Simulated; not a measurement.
Several starts with the same atoms were relaxed. C4H12Si. Multiplicity 1 throughout.

A. C[SiH2]C(C)C
B. CCC[SiH2]C
C. CC[SiH2]CC
D. C[Si](C)(C)C
E. CC[SiH](C)C

Task: From which guess does PBE/def2-TZVP, restricted as run reach the lowest energy?

Result: D (final structure: same bonds; Td).

```
   first stationary point  final structure  point group  ΔE (kcal/mol)
-  ----------------------  ---------------  -----------  -------------
A                 minimum       same bonds           Cs           24.0
B                 minimum       same bonds           Cs           22.3
C                 minimum       same bonds          C2v           25.1
D                 minimum       same bonds           Td            0.0
E                 minimum       same bonds           Cs           12.9
```

ΔE is the electronic energy of the final structure above the lowest one found. Bonds are judged by distance (1.2 times the sum of covalent radii, 1.32 for bridging hydrogen, 1.5 where pieces are held stiffly; atoms across a flat four-ring of two O, N, S or halogen bridges, and doubly bridged s-block atoms, are not joined). A few starts can't show that the lowest structure is among them. Each isomer stands in the conformation that its start led to.
